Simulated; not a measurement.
Born–Oppenheimer molecular dynamics of BFH₄O₂ (8 atoms, charge 0, multiplicity 1). It starts at the highest image of a converged band. Of that band: The profile has 2 maxima (images 3, 5) with wells between them (image 4): this band takes more than one step, which may be the mechanism or a detour left from its start path. A vibrational analysis at the climbing image gives one clearly imaginary mode, 961i cm⁻¹: a first-order saddle point.

Computed with RKS B3LYP-D4/def2-SVP.

```
ensemble                      : NVE (velocity Verlet)
time step                     : 0.5 fs
steps asked                   : 200
starting velocities drawn for : 100 K
seed                          : 11179
```

Frames 5 fs apart, positions in Å, forces in eV/Å.

Velocities at 5 fs (Å/ps):

```
B -1.16 -1.44 -0.19
O 0.16 2.15 -1.75
H -8.21 -13.36 1.05
H 3.75 -4.88 1.86
O -0.68 -1.26 -0.16
H 8.78 -9.72 -3.06
F 0.71 1.56 1.54
H 2.98 -0.12 3.40
```

```xyz
8
Properties=species:S:1:pos:R:3:forces:R:3 time_fs=5 energy_less_start_eV=0.037 T=53
B 0.002 0.049 0.067 0.12 0.35 0.05
O -0.017 -0.028 1.592 -0.39 -1.03 0.37
H -0.747 -0.614 1.898 0.49 0.65 -0.06
H 1.114 -0.025 -0.361 0.08 0.02 -0.20
O -1.018 -0.529 -0.623 0.25 -0.20 -0.21
H -1.907 -0.379 -0.300 -0.32 0.12 0.15
F -0.330 1.720 0.389 0.14 -0.09 -0.12
H -0.219 1.127 1.386 -0.37 0.18 0.02
8
Properties=species:S:1:pos:R:3:forces:R:3 time_fs=10 energy_less_start_eV=0.045 T=42
B -0.001 0.046 0.066 0.41 0.25 0.04
O -0.020 -0.026 1.587 0.93 0.26 -0.20
H -0.714 -0.591 1.892 -0.96 -0.62 0.58
H 1.122 -0.043 -0.370 -0.24 0.11 -0.08
O -1.018 -0.537 -0.626 -0.71 0.01 0.15
H -1.927 -0.408 -0.287 0.69 -0.01 -0.19
F -0.325 1.727 0.396 0.06 -0.08 -0.04
H -0.247 1.147 1.397 -0.17 0.08 -0.27
8
Properties=species:S:1:pos:R:3:forces:R:3 time_fs=15 energy_less_start_eV=0.032 T=60
B 0.003 0.047 0.067 -0.29 -0.55 0.24
O -0.019 -0.029 1.583 -1.06 -1.06 0.64
H -0.755 -0.592 1.950 1.00 0.69 -0.56
H 1.095 -0.035 -0.402 0.20 0.17 -0.09
O -1.021 -0.546 -0.629 0.97 0.16 -0.22
H -1.896 -0.426 -0.282 -0.82 0.12 0.35
F -0.320 1.734 0.402 -0.19 0.31 -0.20
H -0.314 1.191 1.353 0.19 0.16 -0.16
8
Properties=species:S:1:pos:R:3:forces:R:3 time_fs=20 energy_less_start_eV=0.009 T=89
B 0.004 0.036 0.073 0.03 -1.17 0.44
O -0.023 -0.039 1.583 1.07 0.42 -0.89
H -0.717 -0.551 1.960 -1.00 -0.96 0.39
H 1.092 0.012 -0.448 -0.13 0.12 0.20
O -1.020 -0.551 -0.632 -0.59 0.50 0.40
H -1.915 -0.433 -0.248 0.73 -0.16 -0.27
F -0.318 1.745 0.405 -0.34 1.17 -0.91
H -0.343 1.270 1.287 0.23 0.07 0.63
8
Properties=species:S:1:pos:R:3:forces:R:3 time_fs=25 energy_less_start_eV=-0.103 T=234
B 0.003 0.001 0.088 0.03 -0.63 0.60
O -0.023 -0.052 1.576 -0.56 -0.89 0.02
H -0.740 -0.604 1.968 0.71 0.39 -0.52
H 1.073 0.084 -0.452 0.03 -0.14 0.18
O -1.019 -0.550 -0.632 0.47 0.19 -0.12
H -1.881 -0.464 -0.229 -0.50 -0.07 0.22
F -0.319 1.769 0.399 -0.37 1.03 0.14
H -0.317 1.371 1.319 0.18 0.12 -0.52
8
Properties=species:S:1:pos:R:3:forces:R:3 time_fs=30 energy_less_start_eV=-0.241 T=411
B 0.004 -0.048 0.117 0.18 -0.35 0.50
O -0.024 -0.072 1.566 0.22 -0.57 -0.45
H -0.706 -0.652 1.918 -0.13 -0.13 0.12
H 1.060 0.126 -0.417 0.16 -0.27 0.01
O -1.017 -0.545 -0.631 -0.29 0.00 0.15
H -1.883 -0.517 -0.196 0.18 -0.12 -0.11
F -0.325 1.808 0.392 -0.35 1.62 -0.72
H -0.255 1.492 1.281 0.03 -0.18 0.50
8
Properties=species:S:1:pos:R:3:forces:R:3 time_fs=35 energy_less_start_eV=-0.346 T=547
B 0.009 -0.105 0.154 0.42 0.02 -0.76
O -0.023 -0.103 1.550 0.17 -0.61 0.36
H -0.686 -0.711 1.886 -0.26 -0.07 0.33
H 1.075 0.104 -0.374 -0.09 -0.29 0.01
O -1.017 -0.541 -0.630 -0.23 -0.21 0.35
H -1.873 -0.600 -0.172 0.26 -0.02 -0.18
F -0.335 1.866 0.380 -0.06 1.02 0.71
H -0.183 1.589 1.289 -0.21 0.17 -0.81
8
Properties=species:S:1:pos:R:3:forces:R:3 time_fs=40 energy_less_start_eV=-0.418 T=640
B 0.022 -0.163 0.176 -0.10 -0.18 -1.22
O -0.021 -0.144 1.541 -0.63 -1.22 1.48
H -0.696 -0.760 1.912 0.53 0.80 -0.22
H 1.082 0.021 -0.335 0.20 -0.02 -0.21
O -1.017 -0.540 -0.624 0.66 -0.22 -0.09
H -1.844 -0.688 -0.169 -0.51 -0.04 0.24
F -0.347 1.938 0.370 -0.34 1.23 -1.08
H -0.143 1.693 1.229 0.18 -0.35 1.09
8
Properties=species:S:1:pos:R:3:forces:R:3 time_fs=45 energy_less_start_eV=-0.499 T=744
B 0.035 -0.223 0.173 0.21 -0.04 -0.33
O -0.022 -0.196 1.549 1.24 0.49 -0.08
H -0.691 -0.725 1.946 -1.15 -0.58 0.58
H 1.119 -0.071 -0.335 -0.17 0.06 -0.02
O -1.013 -0.542 -0.618 -0.74 -0.68 0.13
H -1.848 -0.771 -0.154 0.67 0.33 -0.35
F -0.361 2.023 0.356 0.28 0.28 1.03
H -0.103 1.761 1.237 -0.34 0.14 -0.97
8
Properties=species:S:1:pos:R:3:forces:R:3 time_fs=50 energy_less_start_eV=-0.546 T=806
B 0.050 -0.286 0.164 -0.12 -0.06 0.91
O -0.015 -0.250 1.562 -0.53 -0.63 0.22
H -0.786 -0.689 2.013 0.92 0.76 -0.86
H 1.129 -0.147 -0.343 -0.03 0.12 0.03
O -1.013 -0.553 -0.612 0.57 -0.30 -0.85
H -1.808 -0.805 -0.160 -0.81 -0.07 0.45
F -0.374 2.114 0.347 -0.15 0.51 -0.41
H -0.097 1.817 1.175 0.14 -0.34 0.51
8
Properties=species:S:1:pos:R:3:forces:R:3 time_fs=55 energy_less_start_eV=-0.611 T=888
B 0.064 -0.349 0.172 -0.42 0.10 0.88
O -0.005 -0.308 1.572 1.20 0.35 -1.19
H -0.824 -0.565 1.977 -0.87 -0.20 0.24
H 1.132 -0.197 -0.346 0.07 0.03 0.07
O -1.013 -0.571 -0.615 -0.51 -0.61 0.22
H -1.829 -0.816 -0.133 0.50 0.31 -0.36
F -0.387 2.210 0.338 0.08 0.06 0.29
H -0.090 1.829 1.138 -0.04 -0.05 -0.15
8
Properties=species:S:1:pos:R:3:forces:R:3 time_fs=60 energy_less_start_eV=-0.617 T=896
B 0.068 -0.409 0.197 -0.20 0.22 -0.52
O 0.011 -0.364 1.571 -0.90 0.20 0.09
H -0.907 -0.448 1.924 0.84 -0.03 -0.23
H 1.144 -0.241 -0.328 -0.13 -0.14 0.16
O -1.014 -0.597 -0.617 0.64 -0.20 0.31
H -1.827 -0.780 -0.139 -0.33 0.01 0.02
F -0.399 2.307 0.332 0.26 -0.43 0.77
H -0.087 1.817 1.077 -0.18 0.37 -0.60
```

Of the whole run (100 fs, mean temperature of the second half 745 K): The conserved energy stayed within 0.14 meV per atom of its start (net change -0.024 meV per atom), so the integration is sound. The kinetic energy rose, since the run started high on the potential surface and went downhill. It ends in pieces (BH3O2 + FH), so much of that is their flight and rotation, not heat. A run of 0.1 ps of so small a system gives no equilibrium averages. The orbitals stay closed-shell, which can raise the energy where a bond breaks towards radicals; this wasn't checked here.

Run time: 4.3 min on 2 threads of Arm Neoverse V1 (shared host), peak memory 0.16 GiB.
